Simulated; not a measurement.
Relaxation of a periodic cell of 21 atoms, LiH13O7 (contents 6 H2O + 1 Li + 1 OH, density as packed 0.89 g/cm³ with natural masses), to a largest force component of 0.3 eV/Å in at most 15 steps.

These are results of DFT PBE-D3(BJ), scalar-relativistic, plane waves, PAW, not measurements. Settings: accuracy low, cutoff 420 eV, k mesh 1x1x1, fermi-dirac smearing 0.05 eV, no spin polarisation.

```xyz
21
Lattice="6.2692 0.0000 0.0000 0.0000 6.2692 0.0000 0.0000 0.0000 6.2692" Properties=species:S:1:pos:R:3
O 4.004 5.460 3.004
H 3.616 6.154 2.451
H 4.805 5.199 2.526
O 0.666 6.360 6.255
H 1.296 5.817 5.760
H -0.033 6.552 5.613
O 1.229 2.810 0.717
H 0.374 3.251 0.610
H 1.861 3.424 0.316
O 4.144 2.919 4.523
H 3.648 3.676 4.179
H 4.024 2.234 3.849
O 3.326 6.062 5.371
H 3.758 5.208 5.218
H 4.026 6.711 5.207
O 6.274 1.680 2.509
H 5.796 2.502 2.323
H 5.594 0.994 2.446
Li 0.419 4.794 3.616
O 3.742 3.494 1.724
H 3.989 2.665 2.182
```

Task: Where does it end, and by what steps?

Result: It did not converge within its limit. Limits of this set-up: coarse k mesh, low accuracy level. After 14 steps the energy has fallen by 6.720 eV; O4 moved furthest, 1.78 Å. Joined: O4–Li19, Li19–O20.

| step | energy less start (eV) | largest force component (eV/Å) | accepted |
| --- | --- | --- | --- |
| 0 | 0.0000 | 1.608 | yes |
| 1 | -1.3250 | 2.094 | yes |
| 2 | -2.3131 | 3.192 | yes |
| 3 | -3.2887 | 2.780 | yes |
| 4 | -3.9864 | 2.376 | yes |
| 5 | -4.4466 | 1.311 | yes |
| 6 | -4.7858 | 0.918 | yes |
| 7 | -4.9897 | 0.673 | yes |
| 8 | -5.1707 | 1.005 | yes |
| 9 | -5.3621 | 1.130 | yes |
| 10 | -5.6504 | 1.481 | yes |
| 11 | -5.9719 | 0.999 | yes |
| 12 | -6.3013 | 0.384 | yes |
| 13 | -6.5451 | 0.741 | yes |
| 14 | -6.7197 | 0.942 | yes |

```xyz
21
Lattice="6.2692 0.0000 0.0000 0.0000 6.2692 0.0000 0.0000 0.0000 6.2692" Properties=species:S:1:pos:R:3
O 4.223 5.931 3.031
H 3.509 6.360 2.518
H 4.573 5.135 2.367
O 0.606 5.343 4.801
H 1.482 5.409 5.281
H 0.258 6.257 4.896
O 1.386 3.033 0.762
H 0.513 3.540 0.737
H 1.831 3.238 -0.090
O 3.810 3.230 4.664
H 3.475 3.772 3.908
H 4.418 2.582 4.204
O 3.088 5.859 6.064
H 3.702 5.137 6.306
H 3.489 6.239 5.256
O 5.804 1.843 3.328
H 5.748 2.353 2.473
H 5.339 0.979 3.129
Li -0.308 4.191 3.553
O 5.174 4.036 1.780
H 4.438 3.498 1.432
```

Time of the run: 26 s on 1 thread of Arm Neoverse V1, with other jobs on the host, peak memory 0.34 GiB.
